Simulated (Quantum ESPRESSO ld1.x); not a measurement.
The run below uses ld1.x (Quantum ESPRESSO 7.5).

```
 &input
    zed=95.0,
    iswitch=1,
    rel=1,
    dft='PBE',
    config='[Rn] 5f7 7s0 6d0',
    verbosity='high',
    prefix='ld1',
    max_out_wfc=37,
    file_charge='ld1.rho',
 /
```

It prints (banner and zero overlaps left out):

```
     Program LD1 v.7.5 starts

     --------------------------- All-electron run ----------------------------

     scalar relativistic calculation

     atomic number is 95.00
     dft =PBE   lsd =0 sic =0 latt =0  beta=0.20 tr2=1.0E-14
     Exchange-correlation= PBE
                           (   1   4   3   4   0   0   0)
     mesh =2145 r(mesh) =  99.29777 a.u. xmin = -8.00 dx = 0.00800
     1 Ry =  13.60569312 eV, c = 137.03599908

     n l     nl                  e(Ry)          e(Ha)          e(eV)
     1 0     1S 1( 2.00)   -9236.941985314   -4618.470992657-125674.9980471
     2 0     2S 1( 2.00)   -1749.237402221    -874.618701110 -23799.5872939
     2 1     2P 1( 6.00)   -1434.811069422    -717.405534711 -19521.5991000
     3 0     3S 1( 2.00)    -446.872707976    -223.436353988  -6080.0129298
     3 1     3P 1( 6.00)    -360.340555955    -180.170277977  -4902.6830241
     4 0     4S 1( 2.00)    -116.673523524     -58.336761762  -1587.4241567
     4 1     4P 1( 6.00)     -88.470203869     -44.235101935  -1203.6984444
     3 2     3D 1(10.00)    -289.379213218    -144.689606609  -3937.2047712
     5 0     5S 1( 2.00)     -26.947629701     -13.473814850   -366.6411801
     5 1     5P 1( 6.00)     -18.098649850      -9.049324925   -246.2446758
     4 2     4D 1(10.00)     -61.499873959     -30.749936980   -836.7484122
     6 0     6S 1( 2.00)      -4.740147098      -2.370073549    -64.4929868
     5 2     5D 1(10.00)      -9.163010438      -4.581505219   -124.6691081
     4 3     4F 1(14.00)     -33.378837950     -16.689418975   -454.1422260
     6 1     6P 1( 6.00)      -2.680887253      -1.340443626    -36.4753293
     5 3     5F 1( 7.00)      -1.179954742      -0.589977371    -16.0541021
     7 0     7S 1( 0.00)      -1.087529053      -0.543764526    -14.7965866
     6 2     6D 1( 0.00)      -0.967458247      -0.483729124    -13.1629400

     final scf error:  7.9E-15 reached in  42 iterations

     Etot =  -60779.511551 Ry,  -30389.755775 Ha, -826947.382326 eV

     Ekin =   72642.213099 Ry,   36321.106549 Ha,  988347.659198 eV
     Encl = -154845.041846 Ry,  -77422.520923 Ha,-2106774.120968 eV
     Eh   =   22423.721603 Ry,   11211.860802 Ha,  305090.274811 eV
     Exc  =   -1000.404407 Ry,    -500.202204 Ha,  -13611.195367 eV
```

Run on one thread of a shared host, so times are rough (Intel(R) Xeon(R) Processor @ 2.60GHz): 0.83 s of CPU time, 1.1 s wall, 42 iterations on 2145 mesh points.
